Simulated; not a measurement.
The numbers below are computed, except where a source is named.
Species: Fr34+. Configuration: [Kr] 4d10 4f7. Code: a radial shooting solver on a logarithmic mesh with Libxc functionals. Model: Dirac Kohn-Sham, PBE, spin-unpolarised, spherical densities, point nucleus; open shells are shared between the two j in proportion to 2j + 1.

X-ray form factor f0, the Fourier transform of the density (f0(0) = 53):

| sin(theta)/lambda (1/angstrom) | f0 (electrons) |
|---|---|
| 0.05 | 52.924 |
| 0.1 | 52.696 |
| 0.15 | 52.320 |
| 0.2 | 51.800 |
| 0.25 | 51.144 |
| 0.3 | 50.358 |
| 0.4 | 48.441 |
| 0.5 | 46.139 |
| 0.6 | 43.555 |
| 0.8 | 37.965 |
| 1 | 32.443 |
| 1.25 | 26.457 |
| 1.5 | 21.903 |
| 2 | 16.537 |

Timing: the run behind this needed 0.11 s of wall time on one thread (processor not recorded).
